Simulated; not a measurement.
Ideal-gas functions of `[Cl][GeH2][I]` at 800 K and 1 bar, from a frequency run at PBE0-D4/def2-TZVP.

Molar mass 236.98 g/mol, point group Cs (symmetry number 1), electronic degeneracy 1, moments of inertia 79.219, 505.95, 578.482 u Å². Harmonic wavenumbers (cm⁻¹, unscaled): 111, 258, 429, 476, 634, 752, 846, 2179, 2195.

Use S(trans) = R[1.5 ln M + 2.5 ln T − 1.1517]; rotational temperatures θ = 24.2544 K / I; S(rot) = R[ln(√π/σ · √(T³/θAθBθC)) + 1.5]; for each mode x = 1.438777 ν̃/T, S = R[x/(eˣ − 1) − ln(1 − e⁻ˣ)] and H = RT x/(eˣ − 1); 1 cm⁻¹ = 0.0119627 kJ/mol; R = 8.31446 J/(mol·K).

Q: By hand: the entropy, in J/(mol·K).

A: Translation 197.6. Rotation: θ = 0.3062, 0.0479, 0.0419 K, giving 131.3. Vibration, mode by mode: 21.73, 14.77, 10.67, 9.86, 7.66, 6.41, 5.58, 0.83, 0.81, in all 78.3. Electronic 0.0. Sum 407.2 J/(mol·K).

Q: By hand: H − E and G − E in kJ/mol, counted from the electronic energy.

A: Zero-point energy ½ × 7880 × 0.0119627 = 47.1; thermal vibration 30.4; translation, rotation and pV give 4 RT = 26.6. H − E = 104.1 kJ/mol, and G − E = 104.1 − 800 × 407.2/1000 = -221.7 kJ/mol.

Vibration gives 19 % of the entropy, 21.7 J/(mol·K) of it from the mode under 150 cm⁻¹: soft modes count most, and the harmonic formula is weakest for them.

Wall times of runs on this molecule (5 atoms): PBE0-D4/def2-TZVP relaxation, 19 s; PBE0-D4/def2-TZVP vibrational analysis, 47 s. They ran on 2 threads of AMD EPYC 7R13. The hosts were shared, so the times are rough. The program was a development build.
